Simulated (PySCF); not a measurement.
Correlation energy of Th⁶⁹⁺ (thorium, charge +69)

[Ar] 3d3, high-spin 4F determinant. All numbers are calculated (PySCF 2.14, the spin-free X2C one-electron Hamiltonian (Gaussian nucleus), in an uncontracted even-tempered set (17 s from 21 bohr⁻², ratio 2.5; 13 p from 28 bohr⁻², ratio 2.5; 7 d from 28 bohr⁻², ratio 2.5; 4 f from 100 bohr⁻², ratio 2.7; 3 g from 150 bohr⁻², ratio 2.7)). Frozen: [Ne]; 11 electrons correlated; the 27 highest virtual orbitals of each spin left out.

MP2 pair energies summed by pair of shells (mhartree):

```json
{"pair": "3p-3p", "energy": "-223.45", "share (%)": "45.3"}
{"pair": "3p-3d", "energy": "-156.38", "share (%)": "31.7"}
{"pair": "3s-3p", "energy": "-55.23", "share (%)": "11.2"}
{"pair": "3s-3d", "energy": "-27.90", "share (%)": "5.7"}
{"pair": "3d-3d", "energy": "-20.32", "share (%)": "4.1"}
{"pair": "3s-3s", "energy": "-10.25", "share (%)": "2.1"}
```

Total MP2 correlation energy: -493.52 mhartree.

At this charge the one-electron X2C treatment keeps the bare 1/r₁₂, with no two-electron picture change or Breit term. The effect here is smaller than on the frozen 1s shell; and a scalar Hamiltonian misses the large spin-orbit splitting of the p shells, which matters for ns² → np² pairs.

Spin-orbit coupling is strong in this species, so the high-spin LS determinant is a model state.
